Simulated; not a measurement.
Results of a calculation; reference values are marked as such.
The gold ion Au+, 78 electrons, occupied as [Xe] 4f14 5d10. Code: a radial shooting solver on a logarithmic mesh with Libxc functionals. Model: scalar-relativistic Kohn-Sham, BLYP, spin-unpolarised, spherical densities, finite nucleus; Fermi nuclear charge, rms radius 5.4371 fm.

Local quantities along the radius. ELF = 1/(1 + alpha^2) is the electron localisation function; alpha = (tau - tau_W)/tau_unif compares the Pauli kinetic energy density with that of the uniform gas. tau is taken from the large components.

```
   r/bohr * ELF (the largest magnitude, 0.999, reaches the edge; | marks zero)
  0.00113 |                                                      *
 0.001508 |                                                      *
 0.002011 |                                                      *
 0.002682 |                                                      *
 0.003577 |                                                      *
 0.004771 |                                                      *
 0.006363 |                                                      *
 0.008487 |                                                     *
  0.01132 |                                                 *
   0.0151 |                                      *
  0.02014 |                     *
  0.02686 |                  *
  0.03582 |                              *
  0.04778 |                                        *
  0.06321 |                                   *
  0.08431 |                    *
   0.1125 |                        *
     0.15 |                                      *
      0.2 |                             *
   0.2668 |               *
   0.3559 |                                   *
   0.4746 |                                    *
    0.633 |                   *
   0.8443 |                      *
    1.126 |                                   *
    1.502 |                             *
    2.003 |                 *
    2.672 |      *
    3.564 | *
    4.753 *
```

On this mesh the ELF has minima near r = 0.023, 0.097, 0.27, 0.73 bohr, which separate the shells, and maxima near 0.048 (0.74), 0.15 (0.71), 0.41 (0.72), 1.1 (0.66).

The run behind this took 0.18 s of wall time on one thread (processor not recorded).
